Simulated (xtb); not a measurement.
C$_{4}$H$_{10}$B, charge +1, singlet, geometry from GFN2-xTB (a state made from the parent by changing its charge); GFN1-xTB run with xtb.

xtb was given this input:
```
$ xtb mol.xyz --gfn 1 --chrg 1 --json

# file mol.xyz
15

C      2.55840311    -0.08190363     0.34384352
C      1.34315519     0.10616801    -0.61063725
B     -0.00011712     0.05046448     0.00459779
C     -1.34337347    -0.01211733     0.61920615
C     -2.55814294    -0.03019330    -0.35405660
H      2.51946578    -1.04999294     0.83293452
H      3.47399174    -0.02242323    -0.23611446
H      2.57696127     0.69404291     1.10247809
H      1.48421289     1.06484087    -1.13195601
H      1.42909721    -0.65663692    -1.39929876
H     -1.48862428     0.83589983     1.30513126
H     -1.42547220    -0.90527514     1.25699397
H     -3.47375237    -0.08071644     0.22671747
H     -2.51495455    -0.89376601    -1.01002913
H     -2.58059119     0.86998213    -0.95998079
```

### Question
What does xtb print? Leave out banner, timings and long lists.

### Answer

```
   ID    Z sym.   atoms
    1    6 C      1, 2, 4, 5
    2    5 B      3
    3    1 H      6-15

           -------------------------------------------------
          |                Calculation Setup                |
           -------------------------------------------------

           -------------------------------------------------
          |                 G F N 1 - x T B                 |
           -------------------------------------------------

          ...................................................
          :                      SETUP                      :
          :.................................................:
          :  # basis functions                  40          :
          :  # atomic orbitals                  40          :
          :  # shells                           30          :
          :  # electrons                        28          :
          :  # halogen bonds                     0          :
          :  max. iterations                   250          :
          :  Hamiltonian                  GFN1-xTB          :
          :  restarted?                      false          :
          :  GBSA solvation                  false          :
          :  PC potential                    false          :
          :  electronic temp.          300.0000000     K    :
          :  accuracy                    1.0000000          :
          :  -> integral cutoff          0.2500000E+02      :
          :  -> integral neglect         0.1000000E-07      :
          :  -> SCF convergence          0.1000000E-05 Eh   :
          :  -> wf. convergence          0.2000000E-04 e    :
          :  Broyden damping             0.4000000          :
          :  net charge                          1          :
          :  unpaired electrons                  0          :
          ...................................................

 iter      E             dE          RMSdq      gap      omega  full diag
   1    -14.9418876 -0.149419E+02  0.792E+00    5.70       0.0  T
   2    -15.0123552 -0.704676E-01  0.466E+00    4.63       1.0  T
   3    -15.0093214  0.303373E-02  0.876E-01    3.80       1.0  T
   4    -15.0114981 -0.217670E-02  0.547E-01    4.64       1.0  T
   5    -15.0161316 -0.463343E-02  0.739E-02    4.29       1.0  T
   6    -15.0161675 -0.358912E-04  0.219E-02    4.25       1.2  T
   7    -15.0161754 -0.794661E-05  0.372E-03    4.27       6.9  T
   8    -15.0161755 -0.621461E-07  0.220E-03    4.27      11.7  T
[...]
         :: total energy             -14.779606248865 Eh    ::
[...]
     4C    -0.12077 -0.14685   1.049  3.071  0.000
     5C    -0.05845 -0.20533   1.015  3.043  0.000
     6H     0.06431  0.11738   0.936  0.000  0.000
     7H     0.08335  0.13534   0.917  0.000  0.000
     8H     0.06456  0.11762   0.935  0.000  0.000
     9H     0.12215  0.18222   0.878  0.000  0.000
    10H     0.12222  0.18233   0.878  0.000  0.000
    11H     0.12215  0.18222   0.878  0.000  0.000
    12H     0.12222  0.18233   0.878  0.000  0.000
    13H     0.08335  0.13534   0.917  0.000  0.000
    14H     0.06431  0.11738   0.936  0.000  0.000
    15H     0.06456  0.11762   0.935  0.000  0.000

Wiberg/Mayer (AO) data.
largest (>0.10) Wiberg bond orders for each atom

 ---------------------------------------------------------------------------
     #   Z sym  total        # sym  WBO       # sym  WBO       # sym  WBO
 ---------------------------------------------------------------------------
     1   6 C    3.968 --     6 H    0.987     8 H    0.987     7 H    0.979
                             2 C    0.928
     2   6 C    3.994 --     3 B    1.220     1 C    0.928     9 H    0.898
                            10 H    0.897
     3   5 B    2.861 --     2 C    1.220     4 C    1.220
     4   6 C    3.994 --     3 B    1.220     5 C    0.928    11 H    0.898
                            12 H    0.897
     5   6 C    3.968 --    14 H    0.987    15 H    0.987    13 H    0.979
                             4 C    0.928
     6   1 H    0.996 --     1 C    0.987
     7   1 H    0.994 --     1 C    0.979
     8   1 H    0.996 --     1 C    0.987
     9   1 H    0.988 --     2 C    0.898
    10   1 H    0.988 --     2 C    0.897
    11   1 H    0.988 --     4 C    0.898
    12   1 H    0.988 --     4 C    0.897
    13   1 H    0.994 --     5 C    0.979
    14   1 H    0.996 --     5 C    0.987
    15   1 H    0.996 --     5 C    0.987
 ---------------------------------------------------------------------------

Topologies differ in total number of bonds
Writing topology from bond orders to xtbtopo.mol

 dipole moment from electron density (au)
     X       Y       Z
  -0.0002   0.0666   0.0061  total (Debye):    0.170

           -------------------------------------------------
          | TOTAL ENERGY              -14.779606248865 Eh   |
          | GRADIENT NORM               0.017363207446 Eh/α |
          | HOMO-LUMO GAP               4.267960439531 eV   |
           -------------------------------------------------

normal termination of xtb
```
